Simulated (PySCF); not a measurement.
F2O2W, singlet, geometry from GFN2-xTB (such geometries of metal compounds can be far from the true shape) (core potentials on W); M06L/def2-SVP (PySCF).

This input is right and runs as meant.

Input for PySCF:
```python
from pyscf import gto, scf, dft

mol = gto.Mole()
mol.atom = '''
    W     0.05487010   -0.01169516    0.01838624
    O     1.32229612   -0.35687239   -1.03644562
    O     0.49345910   -0.03014245    1.64488116
    F    -0.71526726    1.59888556   -0.41592983
    F    -1.34989154   -1.15871218   -0.27607755
'''
mol.basis = 'def2-svp'
mol.ecp = {'W': 'def2-svp'}
mol.verbose = 3
mol.build()

mf = dft.RKS(mol)
mf.xc = 'm06l'
mf.kernel()
```

It converges to -417.15766 Eh.

Edit:
```diff
 '''
-mol.basis = 'def2-svp'
-mol.ecp = {'W': 'def2-svp'}
+mol.basis = '6-311g**'
 mol.build()
```

**Question.** What does the program do after this edit?

**Answer.** 6-311G** has no functions for one of the elements. The run stops with an error: `pyscf.lib.exceptions.BasisNotFoundError: Basis set not found for W in 6-311g**`.

Edit:
```diff
 '''
-mol.basis = 'def2-svp'
-mol.ecp = {'W': 'def2-svp'}
+mol.basis = 'def2-ssvp'
+mol.ecp = {'W': 'def2-ssvp'}
 mol.build()
```

**Question.** Predict the outcome of the edited job.

**Answer.** The basis name is misspelt as def2-ssvp. The run stops with an error: `pyscf.lib.exceptions.BasisNotFoundError: def2-ssvp`.

Edit:
```diff
-    O     0.49345910   -0.03014245    1.64488116
+O     0.25223515   -0.01999644    0.75030895
```

**Question.** What does the program do after this edit?

**Answer.** Atom 3 was placed far too close to atom 1. The run ends without an error, but with the wrong result: -409.09735 Eh against -417.15766 Eh for the correct input (8.06 Eh). Signs: nuclear repulsion 277.84 Eh in place of 222.76 Eh.

Edit:
```diff
 mf.xc = 'm06l'
+mf.max_cycle = 4
 mf.kernel()
```

**Question.** What does the program do after this edit?

**Answer.** max_cycle is too small for the SCF. The run doesn't converge: `SCF not converged.`.
